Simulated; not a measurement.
Frontier orbitals of C₃H₇NSi, SMILES `C#CN(C)[SiH3]`.

```xyz
12

C    -2.049   -1.235    0.817
C    -1.117   -0.609    0.381
N    -0.083    0.091   -0.095
C     0.118    0.068   -1.540
Si    1.122    0.679    1.020
H    -2.876   -1.778    1.205
H     0.392   -0.930   -1.893
H     0.915    0.765   -1.802
H    -0.797    0.380   -2.049
H     0.429    1.202    2.219
H     1.864    1.747    0.304
H     2.083   -0.379    1.434
```

Charge 0, multiplicity 1. The geometry is a stationary point of PBE0-D4/def2-TZVP. Basis def2-TZVPP.

| functional | HOMO (eV) | LUMO (eV) | gap (eV) |
| --- | --- | --- | --- |
| LDA (SPW92) | -5.29 | -0.92 | 4.37 |
| PBE | -5.14 | -0.65 | 4.49 |
| r2SCAN | -5.34 | -0.23 | 5.11 |
| PBE0 | -6.30 | 0.21 | 6.51 |
| CAM-B3LYP | -7.60 | 1.18 | 8.78 |
| ωB97M-V | -8.49 | 1.87 | 10.36 |

From PBE to PBE0 the HOMO moves by −1.16 eV and the LUMO by +0.87 eV, and with ωB97M-V by −3.35 and +2.52 eV, so the gap grows from 4.49 to 10.35 eV with exact exchange. A positive LUMO is unbound and depends on the basis.

Wall-clock times of runs on this molecule (12 atoms): PBE0-D4/def2-TZVPP single point, 3.6 s; B97M-V/def2-TZVPP single point, 9.5 s; PBE0-D4/def2-TZVP relaxation, 32 s; PBE0-D4/def2-TZVP vibrational analysis, 2.2 min. They ran on 4 threads of AMD EPYC 7R13. The hosts were shared, so the times are rough. The program was a development build.
